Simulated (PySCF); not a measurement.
Compound: C2H9NSi3.
SMILES: `N#CC([SiH3])([SiH3])[SiH3]`

Level: CAM-B3LYP/def2-SVPD in PySCF, non-relativistic, on one gas-phase PBE0-D3(BJ)/def2-SVP geometry that isn't relaxed in the solvent. The solvent is an IEF-PCM continuum (cavity from Bondi-type radii × 1.2), and excitations are vertical TDDFT with non-equilibrium linear response and a frozen core. The model holds no explicit solvent molecules, cavitation or dispersion.

Gas-phase singlets (H = HOMO, L = LUMO):

| state | E (eV) | λ (nm) | f | leading configurations |
| --- | --- | --- | --- | --- |
| S1 | 6.962 | 178 | 0.000 | H→L+1 36%, H-1→L+2 36% |
| S2 | 7.142 | 174 | 0.001 | H→L+2 33%, H-1→L+1 32% |
| S3 | 7.142 | 174 | 0.001 | H-1→L+2 33%, H→L+1 32% |
| S4 | 7.486 | 166 | 0.017 | H→L 94% |
| S5 | 7.488 | 166 | 0.017 | H-1→L 94% |

Question: How does the list change in chloroform (ε = 4.711)?

Answer: 
```tsv
state	E (eV)	λ (nm)	f	leading configurations	change by rank (eV)
S1	7.006	177	0.000	H→L+1 37%, H-1→L+2 35%	+0.044
S2	7.173	173	0.003	H→L+2 26%, H-1→L+1 26%, H-1→L+2 15%	+0.031
S3	7.173	173	0.003	H-1→L+2 26%, H→L+1 26%, H-1→L+1 15%	+0.031
S4	7.632	162	0.024	H→L 94%	+0.146
S5	7.635	162	0.024	H-1→L 94%	+0.147
```

Question: What are the lowest 5 singlets in water (ε = 78.36)?

Answer: 
| state | E (eV) | λ (nm) | f | leading configurations | change by rank (eV) |
| --- | --- | --- | --- | --- | --- |
| S1 | 7.016 | 177 | 0.000 | H→L+1 36%, H-1→L+2 34% | +0.054 |
| S2 | 7.180 | 173 | 0.003 | H→L+2 23%, H-1→L+1 23%, H-1→L+2 18% | +0.038 |
| S3 | 7.180 | 173 | 0.003 | H-1→L+2 24%, H→L+1 23%, H-1→L+1 18% | +0.038 |
| S4 | 7.693 | 161 | 0.022 | H→L 94% | +0.207 |
| S5 | 7.695 | 161 | 0.022 | H-1→L 94% | +0.207 |

Question: How do the frontier levels move from gas to water?

Answer: 
```json
{"orbital": "LUMO+2", "gas (eV)": "0.85", "solvent (eV)": "0.98", "change (eV)": "+0.13"}
{"orbital": "LUMO+1", "gas (eV)": "0.85", "solvent (eV)": "0.98", "change (eV)": "+0.13"}
{"orbital": "LUMO", "gas (eV)": "0.46", "solvent (eV)": "0.74", "change (eV)": "+0.28"}
{"orbital": "HOMO", "gas (eV)": "-9.99", "solvent (eV)": "-10.01", "change (eV)": "-0.02"}
{"orbital": "HOMO-1", "gas (eV)": "-9.99", "solvent (eV)": "-10.01", "change (eV)": "-0.02"}
{"orbital": "HOMO-2", "gas (eV)": "-11.35", "solvent (eV)": "-11.03", "change (eV)": "+0.32"}
{"orbital": "HOMO-3", "gas (eV)": "-11.38", "solvent (eV)": "-11.12", "change (eV)": "+0.26"}
```

The HOMO–LUMO gap goes from 10.45 to 10.75 eV.

Timing: 3 timed runs behind this (TDDFT CAM-B3LYP/def2-SVPD; inputs of 15 atoms) needed 86 to 94 s of wall time each, on one thread (processor not recorded).
